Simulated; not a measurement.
```xyz
11

C    -0.0803    0.2005   -1.4290
C     0.2169   -0.6415   -0.2123
Cl    1.9601   -1.0805   -0.1339
Ge   -0.1390    0.2596    1.4920
F    -1.8266    0.7182    1.4446
H     0.1661   -0.3374   -2.3472
H     0.4878    1.1328   -1.4167
H    -1.1454    0.4478   -1.4467
H    -0.3237   -1.5877   -0.2459
H     0.0231   -0.6755    2.6954
H     0.6610    1.5638    1.5998
```

Charge 0, multiplicity 1.

(1) List the r2SCAN/def2-TZVPP orbital energies in eV (the Gaussian-basis code of the program). (Estimate.)

Results:

(1) The calculation gave: Occupied: -10835.01, -2753.56, -1350.06, -1200.12, -1200.10, -1200.09, -665.34, -275.09, -273.49, -254.91, -193.52, -193.28, -193.27, -168.30, -118.07, -117.95, -117.94, -31.88, -31.29, -31.27, -31.20, -31.19, -29.47, -22.71, -19.63, -16.30, -14.26, -12.19, -11.54, -11.02, -10.45, -10.21, -9.82, -9.70, -8.82, -8.54, -7.74, -7.15. Lowest empty: -0.73, 0.02, 0.56, 0.81, 1.39, 2.12, 2.36, 3.27.
